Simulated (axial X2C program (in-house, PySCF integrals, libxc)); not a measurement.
CfSH⁺: a free-ion multiplet in an axial field

Computed with an axial X2C code built on PySCF integrals: two-component X2C with atomic mean-field Coulomb and Gaunt terms, basis Cf dyall-v3z, S dyall-v3z, H dyall-v3z (cores contracted in-house). Orbitals come from Hartree–Fock averaged over the configuration Cf f10 s0; CI then distributes these electrons over the f, s shells of Cf.

Cf–S–H held linear, bonds 2.482 and 1.340 Å (the second held).

Which level do Hund's rules give for f10, how many Ω levels does it split into, and what is its Landé factor?

S = 2, L = 6, J = 8 (5I8). It gives Ω = 0 to 8, 9 levels. gJ = 3/2 + [S(S+1) − L(L+1)]/[2J(J+1)] = 1.250, so g∥ = 2gJΩ.

The computed levels compare thus:

| Ω | energy (cm⁻¹) | g∥ computed | 2gJΩ |
| --- | --- | --- | --- |
| 7 | 0 | 17.19 | 17.50 |
| 8 | 69 | 19.63 | 20.00 |
| 6 | 129 | 14.69 | 15.00 |
| 5 | 281 | 12.21 | 12.50 |
| 0 | 355 | 0.00 | 0.00 |
| 1 | 367 | 2.47 | 2.50 |
| 4 | 379 | 9.77 | 10.00 |
| 2 | 394 | 4.92 | 5.00 |
| 3 | 410 | 7.35 | 7.50 |

The 9 lowest levels are just these Ω; they span 410 cm⁻¹, the lowest has Ω = 7, and the next level lies at 8434 cm⁻¹. Departures of g∥ from 2gJΩ come from intermediate coupling and from mixing with the higher-lying level J − 1 of the term. The computed g∥ is the magnitude of 2⟨Lz + ge Sz⟩.

There is no dynamic correlation: spin–orbit spacings and, for f shells, spacings inside one term are the most reliable numbers, splittings between terms come out too wide, and energies between configurations are not reliable, so the lowest level need not be the ground state of the molecule. At most 4 roots were kept for each Ω > 0 (twice that for Ω = 0) within 2.2 eV of the lowest, so higher up levels can be missing between those listed; levels with Ω > 0 are doubly degenerate and listed once, Ω = 0 levels singly. States that fill the shells left empty in the average are placed too high. The molecule was held linear; bending was not examined. Hydrosulfides and their kin are strongly bent in nature, so this linear model does not describe the real molecule.

The calculation behind this (3 atoms in its input) needed 3.5 s (wall time) on one thread of Arm Neoverse V2. The host was shared with other jobs, which can slow a run.
